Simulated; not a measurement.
Lr+, 102 electrons, occupied as [Rn] 5f13 6d1 7s2 (not the ground configuration).

Method: scalar-relativistic Kohn-Sham, PBE, spin-unpolarised, spherical densities, point nucleus; computed with a radial shooting solver on a logarithmic mesh with Libxc functionals.

Energy parts (eV):
part                       energy
total                 -1021748.60
kinetic                1280331.90
electron-nucleus      -2658166.79
Hartree                 371927.06
exchange-correlation    -15840.76

Orbitals (lengths in bohr, moments of r in powers of bohr; r(max) is where P^2 peaks; r(90%) holds 90 % of the orbital's charge):
orbital  occ.  eigenvalue (eV)    r(max)  r(90%)      <r^2>   <1/r>
1s          2        -154365.4  0.006451  0.0214  0.0001855   154.8
2s          2        -30214.62   0.04001  0.0751   0.002731   36.47
2p          6        -23841.34   0.03566  0.0761   0.002641   27.99
3s          2        -7902.298    0.1145   0.182    0.01760   13.22
3p          6        -6179.827    0.1206   0.196    0.02000   10.90
3d         10        -4961.659   0.09922   0.186    0.01686   9.951
4s          2        -2150.915    0.2538   0.379    0.07942   5.788
4p          6        -1592.282    0.2777   0.420    0.09657   4.888
4d         10        -1127.939    0.2801   0.444     0.1042   4.402
4f         14        -667.5821    0.2385   0.443    0.09721   4.060
5s          2        -514.5119    0.5132   0.752     0.3189   2.695
5p          6        -333.9597    0.5787   0.865     0.4174   2.261
5d         10        -172.3953    0.6425    1.01     0.5565   1.907
6s          2         -83.5855     1.063    1.64      1.499   1.154
6p          6         -41.0709     1.300    2.13      2.443  0.8794
5f         13         -25.0754    0.7580    1.51      1.114   1.375
7s          2         -12.3318     2.681    4.43      10.52  0.4089
6d          1          -9.4613     1.896    3.82      7.117  0.5201

The highest occupied level is 6d at -9.461 eV. Summed over all electrons, <r^2> = 72.48 bohr^2, which gives a Langevin (diamagnetic) susceptibility term of -57.4 x 10^-6 cm^3/mol. The density falls to 0.001 e/bohr^3 at r = 4.58 bohr.

Time and hardware: the calculation behind this took 0.32 s (wall time) on one thread of Intel Xeon Platinum 8259CL. The host was shared, so the time is rough.
